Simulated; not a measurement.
All-electron atom: Hf II in [Xe] 4f14 5d0.75 6s2 6d0.25 (fractional occupations, a model configuration).

Calculated with a radial shooting solver on a logarithmic mesh with Libxc functionals: Dirac Kohn-Sham, exchange-only PBE, spin-unpolarised, spherical densities, finite nucleus; open shells are shared between the two j in proportion to 2j + 1; Fermi nuclear charge, rms radius 5.347 fm.

Energy parts (eV):
total: -410649.38
kinetic: 459293.83
electron-nucleus: -1022001.00
Hartree: 160358.93
exchange: -8301.15

Orbitals (lengths in bohr, moments of r in powers of bohr):
orbital,occ.,eigenvalue (eV),<r>,<1/r>
1s1/2,2,-65189.59,0.01899,83.78
2s1/2,2,-11150.29,0.07978,20.31
2p1/2,2,-10651.94,0.06612,20.28
2p3/2,4,-9460.058,0.07385,17.23
3s1/2,2,-2547.813,0.2082,7.450
3p1/2,2,-2326.410,0.1981,7.367
3p3/2,4,-2070.997,0.2125,6.580
3d3/2,4,-1695.498,0.1863,6.472
3d5/2,6,-1639.782,0.1908,6.284
4s1/2,2,-520.8372,0.4682,3.123
4p1/2,2,-430.0639,0.4746,3.013
4p3/2,4,-371.6003,0.5075,2.739
4d3/2,4,-222.2647,0.5286,2.519
4d5/2,6,-211.5597,0.5402,2.453
4f5/2,6,-27.4331,0.6695,1.934
4f7/2,8,-25.6881,0.6820,1.903
5s1/2,2,-76.5785,1.133,1.184
5p1/2,2,-50.7886,1.260,1.052
5p3/2,4,-42.9147,1.366,0.9568
5d3/2,0.3,-11.3759,2.108,0.6181
5d5/2,0.45,-10.7990,2.179,0.5969
6s1/2,2,-12.0258,3.102,0.4090
6d3/2,0.1,-2.7896,7.536,0.1695
6d5/2,0.15,-2.7420,7.672,0.1670

The highest occupied level is 6d5/2 at -2.742 eV. The density falls to 0.001 e/bohr^3 at r = 4.60 bohr. The electron density at the nucleus is 1.209e+06 e/bohr^3.

The run behind this took 0.26 s (wall time) on one thread (processor not recorded).
